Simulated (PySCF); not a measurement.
Species: C2H3BCl2F2.
Bonds: F1–C2, C2–F3, C2–Cl4, C2–C5, C5–B6, B6–Cl7. Hydrogens: H8, H9 on C5; H10 on B6.

Jobs on this species (10 atoms, 72 electrons) with PySCF (density fitting). Hardware of each: one thread of an Arm Neoverse V2, on a shared host. Other jobs ran on the host; a repeat could differ by tens of per cent or more. Peak memory is the resident size of the whole Python process, interpreter and libraries included.

```json
{"level and settings": "PBE0-D3(BJ)/def2-SVP, grid level 1", "work": "geometry optimisation from a GFN2-xTB start shaken at random", "basis functions": "121", "SCF cycles": "?", "wall time": "?", "peak memory": "?"}
{"level and settings": "delta-SCF UKS HF, pcX-2 on the ionised atom, pcseg-1 elsewhere, spin-free X2C", "work": "ΔSCF core ionisation, 8 holes", "basis functions": "163", "SCF cycles": "?", "wall time": "?", "peak memory": "?"}
{"level and settings": "delta-SCF UKS B3LYP, pcX-2 on the ionised atom, pcseg-1 elsewhere, spin-free X2C", "work": "ΔSCF core ionisation, 8 holes", "basis functions": "163", "SCF cycles": "131", "wall time": "71 s", "peak memory": "0.61 GiB"}
{"level and settings": "delta-SCF UKS PBE, pcX-2 on the ionised atom, pcseg-1 elsewhere, spin-free X2C", "work": "ΔSCF core ionisation, 8 holes", "basis functions": "163", "SCF cycles": "128", "wall time": "28 s", "peak memory": "0.54 GiB"}
{"level and settings": "delta-SCF UKS PBE0, pcX-2 on the ionised atom, pcseg-1 elsewhere, spin-free X2C", "work": "ΔSCF core ionisation, 8 holes", "basis functions": "163", "SCF cycles": "110", "wall time": "62 s", "peak memory": "0.70 GiB"}
{"level and settings": "delta-SCF UKS SCAN, pcX-2 on the ionised atom, pcseg-1 elsewhere, non-relativistic", "work": "ΔSCF core ionisation, 8 holes", "basis functions": "163", "SCF cycles": "131", "wall time": "43 s", "peak memory": "0.54 GiB"}
{"level and settings": "delta-SCF UKS SCAN, pcX-2 on the ionised atom, pcseg-1 elsewhere, spin-free X2C", "work": "ΔSCF core ionisation, 8 holes", "basis functions": "163", "SCF cycles": "131", "wall time": "44 s", "peak memory": "0.64 GiB"}
{"level and settings": "delta-SCF UKS SCAN, def2-TZVP on the ionised atom, pcseg-1 elsewhere, spin-free X2C", "work": "ΔSCF core ionisation, 8 holes", "basis functions": "140", "SCF cycles": "156", "wall time": "47 s", "peak memory": "0.54 GiB"}
{"level and settings": "delta-SCF UKS SCAN, pcX-1 on the ionised atom, pcseg-1 elsewhere, spin-free X2C", "work": "ΔSCF core ionisation, 8 holes", "basis functions": "143", "SCF cycles": "125", "wall time": "35 s", "peak memory": "0.54 GiB"}
```

Fill in the missing figures.

- PBE0-D3(BJ)/def2-SVP, grid level 1; geometry optimisation from a GFN2-xTB start shaken at random: 32 s, 0.52 GiB, 37 SCF cycles
- delta-SCF UKS HF, pcX-2 on the ionised atom, pcseg-1 elsewhere, spin-free X2C; ΔSCF core ionisation, 8 holes: 42 s, 0.64 GiB, 107 SCF cycles

What do all jobs in the table cost together?

About 6.7 min; the longest takes about 18 % of that, and about 2.5 times as long as the shortest.
